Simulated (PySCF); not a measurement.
**Spinor energies of Ra (radium, neutral)**

Start: [Rn] 7s2. Calculated with PySCF 2.14 in dyall-v2z (27s24p15d8f, 230 functions): generalised Hartree-Fock with the X2C-1e Hamiltonian and a Gaussian nucleus; one run each with spin-orbit coupling (SO) switched off, then screened by Boettger's factors.

```
spinor shell  electrons  ε, spin-free (eV)  ε, screened SO (eV)  weight of nominal j (screened SO)  rms radius, screened SO (bohr)
       1s1/2          2          -104548.3            -104488.4                              1.000                          0.0163
       2s1/2          2           -19386.4             -19367.2                              1.000                          0.0661
       2p1/2          2           -16373.0             -18624.4                              1.000                          0.0556
       2p3/2          4           -16373.0             -15544.8                              1.000                          0.0646
       3s1/2          2            -4890.4              -4884.1                              1.000                           0.168
       3p1/2          2            -4032.3              -4547.8                              1.000                           0.160
       3p3/2          4            -4032.3              -3837.7                              1.000                           0.178
       3d3/2          4            -3215.4              -3301.3                              1.000                           0.155
       3d5/2          6            -3215.4              -3153.9                              1.000                           0.160
       4s1/2          2            -1244.0              -1241.8                              1.000                           0.365
       4p1/2          2            -958.59              -1091.2                              1.000                           0.366
       4p3/2          4            -958.59              -907.85                              1.000                           0.402
       4d3/2          4            -644.85              -664.84                              1.000                           0.405
       4d5/2          6            -644.85              -629.91                              1.000                           0.416
       4f5/2          6            -305.47              -309.26                              1.000                           0.417
       4f7/2          8            -305.47              -300.72                              1.000                           0.422
       5s1/2          2            -272.62              -271.93                              1.000                           0.780
       5p1/2          2            -184.55              -213.45                              1.000                           0.820
       5p3/2          4            -184.55              -173.27                              1.000                           0.901
       5d3/2          4            -81.716              -84.987                              1.000                            1.04
       5d5/2          6            -81.716              -78.973                              1.000                            1.08
       6s1/2          2            -44.295              -44.182                              1.000                            1.80
       6p1/2          2            -21.902              -26.519                              1.000                            2.04
       6p3/2          4            -21.902              -20.140                              1.000                            2.31
       7s1/2          2             -4.513               -4.522                              1.000                            5.36
```

```json
{"quantity": "E (hartree)", "spin-free": "-24952.88190", "screened SO": "-25014.94915"}
{"quantity": "M_J", "spin-free": "0", "screened SO": "0"}
{"quantity": "⟨J²⟩", "spin-free": "0.000", "screened SO": "0.000"}
{"quantity": "⟨L²⟩", "spin-free": "0.000", "screened SO": "0.349"}
{"quantity": "⟨S²⟩", "spin-free": "0.000", "screened SO": "0.349"}
```

Breit and QED terms are absent; they matter most for the inner s and p1/2 levels.

Densities and radii are taken from the X2C orbitals without a picture-change correction, which distorts them close to the nucleus.

Without spin-orbit coupling the j labels of p, d and f shells carry no meaning; the spin-free column gives the mean over the occupied spinors of each nl shell.

Cost: of two timed runs behind this, the shorter took 24 s of wall time and the longer 41 s, on 4 threads of Arm Neoverse V2. The hosts were shared with other jobs. Work shared with other runs, such as the integrals, isn't counted.
